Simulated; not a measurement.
Ionisation ladder of zirconium, from Zr10+ to Zr13+. Each ion is in the ground configuration listed by NIST, and IE = E(next ion) - E(this ion). Calculated with a radial shooting solver on a logarithmic mesh with Libxc functionals: Dirac Kohn-Sham, LDA (Slater exchange, Perdew-Wang correlation), spin-unpolarised, spherical densities, finite nucleus; open shells fill j = l - 1/2 first; Fermi nuclear charge, rms radius 4.2694 fm.

Zr10+: configuration [Ar] 3d10 4s2; IE, Delta-SCF (eV) 217.36; -e(HOMO) (eV) 207.08; HOMO 4s1/2; <r> HOMO (bohr) 1.07; IE, NIST (eV) 214.9; kind semi-emp.; error (eV) +2.5
Zr11+: configuration [Ar] 3d10 4s1; IE, Delta-SCF (eV) 237.72; -e(HOMO) (eV) 227.64; HOMO 4s1/2; <r> HOMO (bohr) 1.05; IE, NIST (eV) 236.25; kind exp.; error (eV) +1.5
Zr12+: configuration [Ar] 3d10; IE, Delta-SCF (eV) 427.13; -e(HOMO) (eV) 403.67; HOMO 3d5/2; <r> HOMO (bohr) 0.442; IE, NIST (eV) 426; kind theory; error (eV) +1.1
Zr13+: configuration [Ar] 3d9; IE, Delta-SCF (eV) 475.21; -e(HOMO) (eV) 450.88; HOMO 3d5/2; <r> HOMO (bohr) 0.432; IE, NIST (eV) 470; kind theory; error (eV) +5.2

Reference values: NIST Atomic Spectra Database (exp. = measured, semi-emp. = semi-empirical, theory = theoretical value adopted there). The ionisation energy per charge of the ion left behind rises most, in proportion, at Zr12+ ([Ar] 3d10), from 19.810 to 32.856 eV. Spin polarisation and multiplet splitting are left out, so open shells lie too high by an amount that depends on their filling.

Beside tabulated values, note that spin-unpolarised runs miss the spin-polarisation part of the exchange energy of open shells.

Timing: 5 timed runs behind this took 0.1 to 5.5 s of wall time each (median 0.11 s), on one thread (processor not recorded).
